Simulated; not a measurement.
benzoquinone (C$_{6}$H$_{4}$O$_{2}$), singlet, geometry from GFN2-xTB. Base run: CAM-B3LYP/6-31G* in the program.

The program was given this input:
Input:
```yaml
crystal:
  periodic: [false, false, false]
  atoms:
    - {symbol: O, position_ang: [2.61718484, 0.51914830, -0.01082416]}
    - {symbol: C, position_ang: [1.42622774, 0.28290845, -0.00589860]}
    - {symbol: C, position_ang: [0.41173671, 1.35470827, 0.04155026]}
    - {symbol: C, position_ang: [-0.89730690, 1.09504462, 0.04696421]}
    - {symbol: C, position_ang: [-1.42622774, -0.28290845, 0.00589860]}
    - {symbol: O, position_ang: [-2.61718484, -0.51914830, 0.01082416]}
    - {symbol: C, position_ang: [-0.41173671, -1.35470827, -0.04155026]}
    - {symbol: C, position_ang: [0.89730690, -1.09504462, -0.04696421]}
    - {symbol: H, position_ang: [0.79604929, 2.36494929, 0.07169503]}
    - {symbol: H, position_ang: [-1.63787548, 1.88215271, 0.08176126]}
    - {symbol: H, position_ang: [-0.79604929, -2.36494929, -0.07169503]}
    - {symbol: H, position_ang: [1.63787548, -1.88215271, -0.08176126]}
basis:
  gaussian:
    orbitals: 6-31G*
hamiltonian:
  xc: cam_b3lyp
```

The base run was repeated with changes; each row names its change, and settings that it needs were set with it.

| change | ΔE vs base (eV) | <S^2> |
|---|---|---|
| base | 0.00 | 0.000 |
| charge = 1; multiplicity = 4 | 11.22 | 3.778 |
| charge = 1; multiplicity = 2 | ? | ? |
| charge = -1; multiplicity = 2; reference = restricted open-shell | -1.25 | 0.750 |
| charge = 1; multiplicity = 4; reference = restricted open-shell | ? | 3.750 |
| charge = 0; multiplicity = 3; reference = restricted open-shell | 2.45 | 2.000 |
| reference = unrestricted | 0.00 | 0.000 |
| charge = 0; multiplicity = 5; reference = restricted open-shell | ? | 6.000 |
| charge = 2; multiplicity = 1 | 27.18 | 0.000 |
| charge = 0; multiplicity = 5 | 7.05 | 6.023 |
| charge = 0; multiplicity = 3 | 2.29 | 2.041 |
| charge = -1; multiplicity = 2 | -1.32 | 0.768 |

Question: Complete the blanks.

Answer: 
- charge = 1; multiplicity = 2, ΔE vs base (eV): 9.88
- charge = 1; multiplicity = 2, <S^2>: 0.765
- charge = 1; multiplicity = 4; reference = restricted open-shell, ΔE vs base (eV): 11.40
- charge = 0; multiplicity = 5; reference = restricted open-shell, ΔE vs base (eV): 7.25

All states are at the same geometry, so the differences are vertical. Another spin state of an ion may lie lower. Anions depend strongly on diffuse functions, and one that lies above the neutral species isn't bound at this level. A row whose <S^2> is well above S(S+1) is a mixture of spin states.
